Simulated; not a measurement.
Consider the cleavage of the Si–Si bond: `CO[Si](N)(F)[SiH3]` + `NC(O)(F)F` → `NC(F)(F)O[SiH3]` + `CO[SiH](N)F`.

Isolated molecules relaxed with PBE0-D4/def2-TZVP; ΔE leaves out vibrations. CCSD(T)/CBS adds triple-zeta CCSD(T) − MP2 to the extrapolated MP2 energy (def2 sets, frozen cores). Functionals use def2-TZVPP. B3LYP here is the variant with VWN-RPA as its local correlation; programs differ in this. One conformer a species, not always the lowest.

```
        level  ΔE (kJ/mol)
        B3LYP        -94.1
HF/def2-QZVPP       -119.7
```

(1) What does CCSD(T)/CBS give? (Best estimate.)

Largest T1 diagnostic among the species: 0.012.

Answers

(1) The program gave: -93.7 kJ/mol. The listed levels differ from it by -0.4, -26.0 kJ/mol.

The D4 term adds +3.2 kJ/mol with B3LYP and +1.9 kJ/mol with PBE0; it sums over pairs of atoms, weighted by their polarisabilities, and B3LYP, whose exchange is more repulsive, gets the larger term. In def2-TZVPP, CCSD(T) changes the Hartree–Fock value by +24.4 kJ/mol (the triples alone add +3.4 kJ/mol) and MP2 changes it by +15.8 kJ/mol. From PBE to PBE0 (25 % exact exchange), in def2-TZVPP and without D4, ΔE moves by −8.1 kJ/mol.

CCSD(T)/CBS has its own doubt, a few kJ/mol and more with outer-core shells, so smaller differences from it don't rank the levels.

Wall-clock times of runs on species here (8 to 14 atoms): PBE0-D4/def2-TZVPP single point (4 runs), 1.4 to 3.3 s each on 2 to 4 threads, plus one NVIDIA H100 GPU for one of the runs; PBE0-D4/def2-TZVP vibrational analysis (2 runs), 87 s to 1.8 min each on 2 to 4 threads. They ran on various AMD EPYC and Arm Neoverse processors (where recorded). Some hosts and some GPUs were shared, so the times are rough. The program was a development build.
